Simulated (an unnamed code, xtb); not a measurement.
One start, two levels: CH9NSi2 (intended: SMILES N[SiH2]C[SiH3]), torsions set: N1-Si2-C3-Si4 = 60 deg, H5-N1-Si2-C3 = 60 deg, Si2-C3-Si4-H11 = 0 deg.

```xyz
13

N     -0.9491     1.2568    -1.2314
Si    -0.9285    -0.4568    -0.7190
C      0.7140    -0.8472     0.0785
Si     0.9632     0.2492     1.5688
H     -0.1673     1.3763    -1.9135
H     -1.8367     1.4006    -1.7625
H     -2.0115    -0.6911     0.2477
H     -1.1226    -1.3216    -1.8926
H      0.7267    -1.9100     0.3962
H      1.5304    -0.6695    -0.6511
H     -0.2013     1.1334     1.7229
H      1.1085    -0.5829     2.7726
H      2.1742     1.0627     1.3836
```
Charge 0, spin multiplicity 1.

With GFN2-xTB in xtb 6.7.1 the first stationary point (minimum) lies 7.37 kcal/mol below the start; the intended bonds are there; point group C1.

Task: What does PBE0/def2-TZVP, restricted in the unnamed code give from the same start?

Result: The same connectivity: the first stationary point (minimum) lies 6.12 kcal/mol below the start; the intended bonds are there; point group C1.
Bond lengths (Å): N1–Si2 1.723, N1–H5 1.008, N1–H6 1.007, Si2–C3 1.868, Si2–H7 1.488, Si2–H8 1.496, C3–Si4 1.874, C3–H9 1.096, C3–H10 1.096, Si4–H11 1.487, Si4–H12 1.490, Si4–H13 1.486; angles (°): Si2–N1–H5 120.6, Si2–N1–H6 119.4, H5–N1–H6 110.6, N1–Si2–C3 109.6, N1–Si2–H7 106.0, N1–Si2–H8 114.7, C3–Si2–H7 110.7, C3–Si2–H8 108.4, H7–Si2–H8 107.5, Si2–C3–Si4 114.1, Si2–C3–H9 108.0, Si2–C3–H10 109.8, Si4–C3–H9 109.3, Si4–C3–H10 108.9 (the first ones only). PBE0: Another start of this set ends 0.25 kcal/mol lower at this level (same bonds; that end against this one: another conformation, N–Si–C–Si torsions 62° against 47°; C1). Bonds are judged by distance (1.2 times the sum of covalent radii, 1.32 for bridging hydrogen, 1.5 where pieces are held stiffly; atoms across a flat four-ring of two O, N, S or halogen bridges, and doubly bridged s-block atoms, are not joined).
